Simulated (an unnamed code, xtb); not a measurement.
# Ranking isomers of C3H4BF3O2

3 gas-phase structures of C3H4BF3O2, from a drawn sample of its isomers (lower ones may exist). Each was relaxed with GFN2-xTB; where two conformers were screened, the lower at r2SCAN-D4/def2-SVP is listed:

A. `FC(F)(F)[C@@H]1COBO1`, a singlet
B. `BO[C@@H]1[C@@H](F)OC1(F)F`, a singlet
C. `FC(F)[C@@H]1BO[C@H](F)O1`, a singlet

**Question.** Make a reasoned guess at their ranking by r2SCAN-D4/def2-SVP single-point energy.

**Answer.** Calculated order at r2SCAN-D4/def2-SVP: A (0.0), C (159.8), B (264.5) kJ/mol.

Energies above the lowest of each column, in kJ/mol; the last columns are at B3LYP-D3(BJ)/def2-SVP geometries:

| structure | GFN2-xTB | HF/STO-3G | r2SCAN-D4/def2-SVP | B3LYP-D3(BJ)/def2-SVP | CCSD(T)/def2-SVP + ΔMP2/def2-TZVPP |
| --- | --- | --- | --- | --- | --- |
| A | 0.0 | 0.0 | 0.0 | 0.0 | 0.0 |
| C | 107.5 | 167.4 | 159.8 | 150.4 | 148.0 |
| B | 177.4 | 263.8 | 264.5 | 254.0 | 256.0 |

Every level run on A puts it lowest or level with the lowest. Flexible structures stand in one conformer each, not always the lowest. ΔMP2 is the change of the MP2 energy from the smaller to the larger basis.

Programs: unnamed code, xtb 6.7.1.

Wall times with 13 atoms in the input: unnamed code (15 runs), 0.22 to 92 s each. They ran on 4 threads of Arm Neoverse V1. The hosts were shared, and the unnamed code was a development build.
